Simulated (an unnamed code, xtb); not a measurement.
# C2H9BS: which of two conformers lies lower

We compare I, `C[BH2-][SH+]C`, a singlet, with II, `C[BH2-][SH+]C`, a singlet. Both are isolated molecules in the gas phase, relaxed with PBE0-D3(BJ)/def2-SVP.

I (Å):

```yaml
atoms:
  - { symbol: C, position_ang: [0.6733, -1.8944, 0.9361] }
  - { symbol: C, position_ang: [-0.8510, -0.1468, -1.7108] }
  - { symbol: B, position_ang: [-0.9050, 0.4161, -0.2078] }
  - { symbol: S, position_ang: [0.8277, -0.1161, 0.6592] }
  - { symbol: H, position_ang: [1.4850, -2.2524, 1.5822] }
  - { symbol: H, position_ang: [0.6044, 0.2841, 1.9310] }
  - { symbol: H, position_ang: [0.7595, -2.3641, -0.0522] }
  - { symbol: H, position_ang: [-0.3128, -2.1231, 1.3606] }
  - { symbol: H, position_ang: [-1.7477, -0.0786, 0.5308] }
  - { symbol: H, position_ang: [-1.7688, 0.1838, -2.2262] }
  - { symbol: H, position_ang: [-0.0048, 0.2396, -2.3037] }
  - { symbol: H, position_ang: [-0.8113, 1.6323, -0.0959] }
  - { symbol: H, position_ang: [-0.8427, -1.2482, -1.7859] }
```

II (Å):

| atom | x (Å) | y (Å) | z (Å) |
| --- | --- | --- | --- |
| C | -1.8284 | 0.4557 | -0.4119 |
| C | 0.6499 | -1.3330 | 1.0786 |
| B | -2.1982 | -1.0259 | 0.0752 |
| S | -1.0591 | -1.5869 | 1.6077 |
| H | -2.5175 | 0.7329 | -1.2278 |
| H | -1.9552 | 1.2226 | 0.3727 |
| H | -0.8114 | 0.5613 | -0.8272 |
| H | -1.9403 | -1.9434 | -0.6968 |
| H | -3.2972 | -1.1690 | 0.5964 |
| H | -1.1391 | -0.5228 | 2.4429 |
| H | 1.3338 | -1.4972 | 1.9210 |
| H | 0.8362 | -2.0854 | 0.3010 |
| H | 0.7793 | -0.3312 | 0.6512 |

**Question.** Estimate which is lower in electronic energy at CCSD(T)/def2-SVP + ΔMP2/def2-TZVPP, and by roughly how much.

**Answer.** Too close to call at this level: CCSD(T)/def2-SVP + ΔMP2/def2-TZVPP gives E(II) − E(I) = −1.07 kJ/mol.

How the difference moves with the method:

```tsv
level	geometry	E(II) − E(I) (kJ/mol)	departure from the last row (kJ/mol)	job, with rough time for the two
PBE0-D3(BJ)/def2-SVP	PBE0-D3(BJ)/def2-SVP	−2.43	−1.36	optimisation, 30 s
HF/def2-SVP	PBE0-D3(BJ)/def2-SVP	+1.47	+2.54	part of the CCSD(T) run
MP2/def2-SVP	PBE0-D3(BJ)/def2-SVP	−0.73	+0.34	part of the CCSD(T) run
CCSD(T)/def2-SVP	PBE0-D3(BJ)/def2-SVP	−0.69	+0.39	single point
CCSD(T)/def2-SVP + ΔMP2/def2-TZVPP	PBE0-D3(BJ)/def2-SVP	−1.07		single point, 19 s
```

The largest departure from CCSD(T)/def2-SVP + ΔMP2/def2-TZVPP is that of HF/def2-SVP, 2.54 kJ/mol. Levels run at GFN2-xTB geometries aren't shown. The last row adds to CCSD(T) the change of the MP2 difference between the two basis sets, here −0.39 kJ/mol.

With harmonic frequencies from PBE0-D3(BJ)/def2-SVP (ideal gas, rigid rotor, one conformer each, 298.15 K, 1 atm): on the last row, ΔE + ΔZPE = −1.30, ΔH = −1.36, ΔG = −1.09 kJ/mol.

The correlated steps freeze 8 core orbitals. Codes used: unnamed code; the last row on 2 threads of Arm Neoverse V2 on a shared host.
